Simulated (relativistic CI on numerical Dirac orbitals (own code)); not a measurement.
# Line list: Electric-dipole lines, Cn48+

These numbers are calculated, not measured: Dirac-Coulomb-Breit CI, KLI orbitals optimised for each configuration, a model potential for QED, unscaled Slater integrals (own radial code, finite nucleus).

Configurations in the expansion (outside the closed core [Kr] 4d10): 4f¹⁴5s²5p², 4f¹⁴5s²5p5d, 4f¹⁴5s5p³, 4f¹⁴5s²5d², 4f¹⁴5p⁴, 4f¹⁴5s²5p5f, 4f¹⁴5s5p²5d, 4f¹⁴5s²5p5g, 4f¹⁴5s²5f², 4f¹⁴5s5p²5f, 4f¹⁴5p²5d², 4f¹²5s²5p⁴, 4f¹⁴5s²5d5f, 4f¹⁴5s5p²5g, 4f¹⁴5s²5p6s, 4f¹⁴5s5p5d², 4f¹³5s²5p³, 4f¹⁴5p³5d, 4f¹⁴5s²5g², 4f¹⁴5s²5d6s, 4f¹³5s5p⁴, 4f¹⁴5p²5f², 4f¹⁴5s²5d5g, 4f¹⁴5s²5p6p, 4f¹⁴5s5p5d5f, 4f¹⁴5p³5f, 4f¹⁴5s²5f6s, 4f¹⁴5s5p5d6s, 4f¹⁴5p³6s, 4f¹⁴5p²5g², 4f¹³5s²5p5d², 4f¹³5s5p³5d, 4f¹⁴5s²5p6d, 4f¹⁴5s5p²6s, 4f¹⁴5s²5f5g, 4f¹³5s²5p²5d. Levels of other configurations are missing.

```csv
λ vac (Å),Lower,Upper,A (s⁻¹),gf,Branching (%)
27.048,4f¹³5s²5p³ ³F4 [33],4f¹³5s²5p²5d ³F°4 [347],8.17e+12,8.07e+00,91.4
27.051,4f¹³5s²5p³ ³G5 [30],4f¹³5s²5p²5d ³G°5 [336],1.06e+13,1.28e+01,99.4
27.126,4f¹⁴5s²5p5d ³F°2 [6],4f¹⁴5s²5d² ³F2 [82],6.95e+12,3.83e+00,45.1
27.179,4f¹³5s²5p³ ³G5 [30],4f¹³5s²5p²5d ³F°4 [331],9.14e+12,9.11e+00,92.3
27.181,4f¹³5s²5p³ ³F3 [32],4f¹³5s²5p²5d ³G°4 [337],1.01e+13,1.01e+01,98.5
27.202,4f¹³5s²5p³ ³F4 [33],4f¹³5s²5p²5d ³G°5 [343],9.37e+12,1.14e+01,97.3
27.217,4f¹³5s²5p³ ³G5 [30],4f¹³5s²5p²5d ³H°6 [327],8.74e+12,1.26e+01,99.8
27.399,4f¹⁴5s5p²5d ³D2 [13],4f¹⁴5s5p5d² ³D°2 [140],1.20e+13,6.73e+00,89.8
27.442,4f¹⁴5s²5p² ³P0 [1],4f¹⁴5s²5p5d ³D°1 [7],1.02e+13,3.46e+00,99.5
27.451,4f¹⁴5s²5p² ³P1 [2],4f¹⁴5s²5p5d ³P°1 [29],6.37e+12,2.16e+00,85.7
27.508,4f¹⁴5s5p³ ³D°1 [5],4f¹⁴5s5p²5d ³F2 [62],6.89e+12,3.91e+00,51.6
27.588,4f¹⁴5s²5p5f ³G4 [25],4f¹⁴5s²5d5f ³H°5 [284],6.73e+12,8.45e+00,90.3
27.589,4f¹⁴5s²5p² ³P1 [2],4f¹⁴5s²5p5d ³D°2 [26],3.76e+12,2.15e+00,43.5
27.596,4f¹⁴5s²5p5d ³P°2 [8],4f¹⁴5s²5d² ³P2 [97],5.91e+12,3.37e+00,68.1
27.601,4f¹⁴5s5p³ ³P°2 [4],4f¹⁴5s5p²5d ³D2 [57],7.25e+12,4.14e+00,91.0
27.642,4f¹⁴5s5p²5d ³D3 [14],4f¹⁴5s5p5d² ³F°4 [176],7.94e+12,8.18e+00,93.0
27.656,4f¹⁴5s5p²5d ³F2 [15],4f¹⁴5s5p5d² ³F°2 [185],7.64e+12,4.38e+00,77.4
27.678,4f¹⁴5s5p³ ³D°1 [5],4f¹⁴5s5p²5d ³D1 [61],9.27e+12,3.19e+00,75.0
27.678,4f¹⁴5s²5p² ¹D2 [3],4f¹⁴5s²5p5d ³F°3 [28],6.56e+12,5.27e+00,99.9
27.705,4f¹⁴5s²5p5d ³F°3 [9],4f¹⁴5s²5d² ¹G4 [95],7.01e+12,7.25e+00,92.6
27.706,4f¹⁴5s5p²5d ³F2 [15],4f¹⁴5s5p5d² ³G°3 [184],7.63e+12,6.15e+00,86.7
27.708,4f¹⁴5s5p²5d ³D3 [14],4f¹⁴5s5p5d² ⁵D°3 [175],7.84e+12,6.32e+00,89.9
27.712,4f¹⁴5s5p³ ³P°2 [4],4f¹⁴5s5p²5d ³D3 [54],5.53e+12,4.46e+00,79.6
27.761,4f¹⁴5s5p³ ³D°3 [17],4f¹⁴5s5p²5d ³F4 [218],5.51e+12,5.73e+00,71.7
27.808,4f¹⁴5s²5p² ¹D2 [3],4f¹⁴5s²5p5d ³D°2 [26],4.86e+12,2.82e+00,56.2
27.830,4f¹⁴5s²5p5f ³G3 [22],4f¹⁴5s²5d5f ³H°4 [265],7.76e+12,8.10e+00,96.5
27.859,4f¹⁴5s²5p5d ³F°3 [9],4f¹⁴5s²5d² ³F3 [93],4.23e+12,3.44e+00,50.4
28.069,4f¹⁴5s²5p5d ³D°1 [7],4f¹⁴5s²5d² ³F2 [82],8.31e+12,4.91e+00,54.0
31.355,4f¹⁴5s²5p5d ³F°3 [9],4f¹⁴5s5p²5d ¹F3 [79],3.37e+12,3.48e+00,65.4
31.385,4f¹⁴5s²5p² ³P1 [2],4f¹⁴5s5p³ ³P°1 [19],4.35e+12,1.93e+00,97.4
31.490,4f¹⁴5s²5p5d ³F°2 [6],4f¹⁴5s5p²5d ³G3 [60],4.19e+12,4.37e+00,66.7
31.544,4f¹⁴5s²5p² ¹D2 [3],4f¹⁴5s5p³ ³P°1 [21],4.37e+12,1.96e+00,74.5
31.624,4f¹⁴5s²5p² ¹D2 [3],4f¹⁴5s5p³ ¹D°2 [20],5.48e+12,4.11e+00,97.3
31.711,4f¹⁴5s²5p5d ³D°1 [7],4f¹⁴5s5p²5d ³F2 [62],5.66e+12,4.27e+00,42.4
32.025,4f¹⁴5s²5p5d ³F°3 [9],4f¹⁴5s5p²5d ³F4 [74],2.47e+12,3.42e+00,66.0
32.197,4f¹⁴5s²5p5d ³P°2 [8],4f¹⁴5s5p²5d ³D3 [72],4.36e+12,4.74e+00,83.2
47.850,4f¹⁴5s²5p5d ³F°2 [6],4f¹⁴5s²5p5f ³G3 [22],1.40e+12,3.37e+00,96.5
53.966,4f¹⁴5s²5p² ³P2 [10],4f¹⁴5s²5p5d ³D°3 [36],2.05e+12,6.28e+00,98.9
54.085,4f¹⁴5s5p³ ³D°3 [17],4f¹⁴5s5p²5d ³F4 [74],1.23e+12,4.87e+00,32.9
54.435,4f¹⁴5s²5p5d ³D°3 [36],4f¹⁴5s²5p5f ¹G4 [128],2.79e+12,1.12e+01,86.9
55.335,4f¹⁴5s²5p² ³P1 [2],4f¹⁴5s²5p5d ³P°2 [8],1.02e+12,2.34e+00,88.0
55.647,4f¹⁴5s5p³ ³P°2 [4],4f¹⁴5s5p²5d ³D3 [14],8.77e+11,2.85e+00,92.7
55.901,4f¹⁴5s²5p5d ³P°2 [8],4f¹⁴5s²5p5f ³D3 [24],1.08e+12,3.53e+00,92.2
56.027,4f¹⁴5s²5p5d ³F°3 [9],4f¹⁴5s²5p5f ³G4 [25],9.70e+11,4.11e+00,99.9
56.064,4f¹⁴5s²5p² ¹D2 [3],4f¹⁴5s²5p5d ³F°3 [9],9.17e+11,3.02e+00,100.0
```

Terms are leading LS components. Brackets give the number of a level in order of energy, since labels repeat. The list gives strong lines, with weight on those to low levels, without lines whose two gauges differ by over a factor of 2.5, among the lowest 400 of 3099 levels, so that lines to higher ones, which can be the strongest, are missing. Levels whose partners in the same complex of configurations lie outside the list can be far off, and so can their lines. Rates are taken at the computed energies, electric ones in the length gauge.

At this charge energies of transitions that change n are usually good to better than 1 %, and those within a shell (Δn = 0) to a few per cent.

(1) From the table, what is the radiative lifetime of 4f¹⁴5s²5d² ³F2?

Results:

(1) The listed rates from this level add up to about 1.53e+13 s⁻¹, 99 % of its decay; with all channels τ = 6.50e-14 s.

LS names give the leading component of a level, which can be under half, so a name can repeat, a term be missing and a line seem to break the LS rules.

The calculation behind this needed 4.4 s on one thread (processor not recorded).
